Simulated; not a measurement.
Consider the formal exchange of groups at a C–Si bond: `CN[SiH2]CN` + `[F][ZnH]` → `N[CH2][Zn][F]` + `CN[SiH3]`.

Computed with an electronic-structure code on PBE0-D4/def2-TZVP structures; ΔE is electronic, products minus reactants. CCSD(T)/CBS adds triple-zeta CCSD(T) − MP2 to the extrapolated MP2 energy (def2 sets, frozen cores). Functionals use def2-TZVPP. B3LYP here is the variant with VWN-RPA as its local correlation; programs differ in this. Scalar relativity is left out up to krypton. Each species was taken in one conformer, which may not be the lowest.

`CN[SiH2]CN`:

```xyz
15

C     2.003   -0.354   -0.365
N     0.799   -1.103   -0.069
Si   -0.429   -0.570    1.011
C    -1.680    0.536    0.140
N    -0.944    1.467   -0.713
H     2.859   -0.657    0.252
H     2.292   -0.458   -1.416
H     1.828    0.708   -0.183
H     0.882   -2.091   -0.238
H     0.169    0.208    2.134
H    -1.112   -1.785    1.540
H    -2.215    1.102    0.910
H    -2.434   -0.069   -0.388
H    -1.567    2.113   -1.181
H    -0.451    0.954   -1.433
```

`[F][ZnH]`:

Z-matrix (Å, degrees):
```
Zn
F 1 1.750
H 1 1.507 2 180.0
```

`N[CH2][Zn][F]`:

Cartesian coordinates in Å:
```
N 0.145 -1.143 0.514
C 0.516 0.116 -0.126
Zn -0.982 1.344 -0.155
F -2.342 2.454 -0.174
H -0.519 -1.660 -0.047
H 0.956 -1.740 0.629
H 1.275 0.609 0.490
H 0.949 0.019 -1.132
```

`CN[SiH3]`:

Z-matrix (Å, degrees):
```
C
N 1 1.447
H 1 1.093 2 109.5
H 1 1.094 2 110.9 3 -117.8
H 1 1.098 2 113.8 3 120.2
Si 2 1.716 1 123.0 3 -36.9
H 2 1.007 1 113.6 3 170.5
H 6 1.486 2 107.4 1 175.3
H 6 1.488 2 108.6 1 55.3
H 6 1.496 2 115.3 1 -64.3
```

Task: Is it downhill or uphill in electronic energy at CCSD(T)/CBS, and by how much? (An estimate is asked.)

Result: Computed: Uphill: ΔE = +0.24 eV.

Task: What do these levels give: PBE-D4, r2SCAN-D4, PBE0-D4, ωB97X-V, ωB97M-V, B3LYP, HF/def2-TZVPP, HF/def2-QZVPP, MP2/def2-QZVPP, SCS-MP2/def2-QZVPP, HF/CBS(def2), CCSD/CBS(def2)? (An estimate is asked.)

Result: Computed: PBE-D4 0.24, r2SCAN-D4 0.27, PBE0-D4 0.28, ωB97X-V 0.29, ωB97M-V 0.31, B3LYP 0.17, HF/def2-TZVPP 0.28, HF/def2-QZVPP 0.27, MP2/def2-QZVPP 0.21, SCS-MP2/def2-QZVPP 0.21, HF/CBS(def2) 0.27, CCSD/CBS(def2) 0.24 eV.

Largest T1 diagnostic among the species: 0.018.

From PBE to PBE0 (25 % exact exchange), in def2-TZVPP and without D4, ΔE moves by +0.05 eV. The D4 term adds +0.09 eV with B3LYP and +0.05 eV with PBE0; it sums over pairs of atoms, weighted by their polarisabilities, and B3LYP, whose exchange is more repulsive, gets the larger term.

Wall-clock times of runs on species here (3 to 15 atoms): PBE-D4/def2-TZVPP single point (4 runs), 0.86 to 4.6 s each; r2SCAN-D4/def2-TZVPP single point (4 runs), 1.5 to 8 s each; wB97X-V/def2-TZVPP single point (4 runs), 2 to 12 s each; wB97M-V/def2-TZVPP single point (4 runs), 2.7 to 19 s each; MP2/def2-QZVPP single point (2 runs), 35 to 44 s each; CCSD(T)/def2-TZVPP single point (2 runs), 53 s to 20 min each. They ran on 2 to 4 threads of AMD EPYC 7R13 or Arm Neoverse V1 (where recorded). Some hosts were shared with other jobs. The program was a development build.
